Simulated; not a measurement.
Two members of one family (Nido 11-vertex), computed with an electronic-structure code in the gas phase. A negative affinity means that the extra electron isn't bound at that geometry and level; within about 0.2 eV of zero the sign isn't settled. Binding counts from free atoms in the multiplicity of their measured ground term, without zero-point energy. Sets without diffuse functions give affinities that are too small. A dash marks a value that wasn't run or was left out as unsound. The structures are stationary points that may keep the symmetry of their start. Remarks come from the PBE and PBE0 runs and from stability tests at other levels; not every state was tested. A HOMO above zero means that the electron is unbound at that level and held by the basis, or that self-interaction error raises the level; the energy of removing that electron tells which.

First: nido-7,8,9,10-C4B7H11 (singlet, charge 0, PBE-D4/def2-SVP geometry).

Cartesian coordinates in Å:
```
C -1.135 -1.060 -0.439
C 1.227 -0.920 0.331
B 0.086 1.418 -0.534
B 1.231 0.161 -1.018
B -0.464 0.059 -1.543
B -0.432 1.041 1.149
C 0.327 -1.297 -0.819
B -1.481 0.601 -0.191
C 0.390 -0.420 1.508
B -1.179 -0.590 1.117
B 1.253 0.779 0.650
H -1.899 -1.699 -0.897
H 2.159 -1.475 0.505
H 0.171 2.541 -0.969
H 2.171 0.208 -1.768
H -0.760 0.044 -2.711
H -0.657 1.853 2.013
H 0.603 -2.128 -1.483
H -2.575 1.047 -0.436
H 0.778 -0.575 2.522
H -2.050 -0.890 1.898
H 2.235 1.301 1.113
```

```tsv
level	HOMO (eV)	LUMO (eV)	gap (eV)	vertical IE (eV)	vertical EA (eV)	vertical triplet (eV)	binding per atom (eV)
PBE-D4/def2-SVP	-6.43	-0.72	5.71	–	–	–	4.75
PBE-D4/def2-TZVP	-6.46	-0.78	5.68	9.09	-0.89	5.54	4.68
r2SCAN-D4/def2-TZVP	-6.62	-0.54	6.08	–	–	5.64	4.60
PBE0-D4/def2-SVP	-7.50	0.18	7.67	–	–	–	4.71
PBE0-D4/def2-TZVP	-7.48	0.08	7.57	9.22	-1.15	5.79	4.63
```

Remarks: HOMO above zero (-1 doublet).

Second: nido-7,8,9-C3B8H12 (singlet, charge 0, PBE-D4/def2-SVP geometry).

```xyz
23

C     0.025   -1.004    1.233
C    -1.382   -0.167   -0.769
B     0.626    1.452    0.167
B    -1.148    1.225    0.172
B    -0.181    0.651    1.547
B     1.322    0.141   -0.871
C    -1.284   -0.409    0.731
B     1.338    0.015    0.911
B    -0.053   -0.843   -1.506
B     0.951   -1.440   -0.078
B    -0.217    0.939   -1.300
H    -0.010   -1.617    2.144
H    -2.379   -0.208   -1.226
H     1.131    2.544    0.268
H    -2.035    2.028    0.310
H    -0.377    1.042    2.668
H     2.333    0.333   -1.501
H    -2.205   -0.674    1.268
H     2.322   -0.046    1.606
H    -0.067   -1.246   -2.645
H     1.763   -2.334   -0.043
H    -0.422    1.585   -2.298
H    -0.048   -1.965   -0.788
```

Estimate how these quantities change from the first to the second (second minus first).


```tsv
level	Δ HOMO (eV)	Δ LUMO (eV)	Δ gap (eV)	Δ vertical IE (eV)	Δ vertical EA (eV)	Δ vertical triplet (eV)	Δ binding per atom (eV)
PBE-D4/def2-SVP	-0.68	-0.82	-0.13	–	–	–	-0.16
PBE-D4/def2-TZVP	-0.68	-0.83	-0.15	0.62	0.33	-0.25	-0.16
r2SCAN-D4/def2-TZVP	-0.70	-0.88	-0.18	–	–	-0.25	-0.14
PBE0-D4/def2-SVP	-0.70	-0.88	-0.18	–	–	–	-0.16
PBE0-D4/def2-TZVP	-0.69	-0.83	-0.15	0.67	0.42	-0.25	-0.15
```

Remarks: HOMO above zero (-1 doublet).

Wall time of the runs with 22 to 23 atoms in the input: PBE-D4/def2-SVP single point (2 runs), 2.1 to 3.1 s each; PBE0-D4/def2-SVP single point (2 runs), 3.1 to 4.1 s each; PBE-D4/def2-TZVP single point (8 runs), 5.5 to 32 s each; PBE-D4/def2-SVP relaxation (2 runs), 9.5 to 13 s each; r2SCAN-D4/def2-TZVP single point (4 runs), 9 to 54 s each; PBE0-D4/def2-TZVP single point (8 runs), 12 s to 2.1 min each. They ran on 4 threads of Intel Xeon 6975P-C or Intel Xeon at 2.8 GHz. Launch command: `dft run in.yaml --threads 4 --pin off --events-out ev --progress --plain --max-ram 6963MiB`. This isn't a like-for-like benchmark. The hosts were shared, and the program was a development build.
